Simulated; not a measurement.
Coupled-cluster diagnostics for the cluster GeC3 (the lowest singlet isomer of a short search).

Geometry of the singlet (PBE-D4/def2-TZVP):

```
atom   x (Å)   y (Å)   z (Å)
 Ge1  -1.240   0.676  -0.890
  C2   1.020  -0.562   0.734
  C3  -0.238   0.135   0.709
  C4   0.457  -0.249  -0.553
```

Correlated methods freeze 12 core orbitals; core or outer-core shells of Ge are correlated, in sets that lack core-valence functions. The structure comes from a short search, and lower isomers may exist.

Geometry of the charge 0 triplet (PBE-D4/def2-TZVP):

| atom | x (Å) | y (Å) | z (Å) |
| --- | --- | --- | --- |
| Ge1 | -0.9239 | 0.6033 | -1.3040 |
| C2 | 0.7172 | -0.4685 | 1.0123 |
| C3 | -0.4551 | 0.1153 | 0.6260 |
| C4 | 0.6618 | -0.2501 | -0.3344 |

Geometry of the charge 0 quintet (PBE-D4/def2-TZVP):

```tsv
atom	x (Å)	y (Å)	z (Å)
Ge1	-0.5813	-0.6069	1.3587
C2	0.5756	0.3053	-1.0523
C3	0.5939	0.6004	0.3006
C4	-0.5882	-0.2988	-0.6069
```

Task: Estimate the CCSD(T) correlation energy, the shares of MP2 and (T), T1 and the reference's ⟨S²⟩ for: charge 0, singlet, own geometry in def2-TZVPP; charge 0, triplet, own geometry in def2-TZVPP; charge 0, quintet, own geometry in def2-TZVPP; charge 1, doublet, vertical in def2-TZVPP; and the rough time on 4 threads of Arm Neoverse V1 on a shared host.

Result: 
```csv
state,basis,correlation (eV),MP2 share (%),(T) share (%),T1,⟨S²⟩ (pure),wall time,remarks
"charge 0, singlet, own geometry",def2-TZVPP,-18.747,93.9,5.9,0.016,0.00 (0.00),13 s,–
"charge 0, triplet, own geometry",def2-TZVPP,-18.166,92.4,5.9,0.028,2.07 (2.00),54 s,–
"charge 0, quintet, own geometry",def2-TZVPP,-17.945,89.2,6.4,0.068,6.12 (6.00),23 s,large T1
"charge 1, doublet, vertical",def2-TZVPP,-17.889,93.0,6.2,0.026,0.78 (0.75),49 s,–
```
Customary marks for T1 are 0.02 (closed shells), 0.045 (open shells) and about 0.05 (3d metals). T1 exceeds 0.02 in 3 of 4 rows and 0.045 in 1; the higher it lies, the less the single-reference result can be trusted.
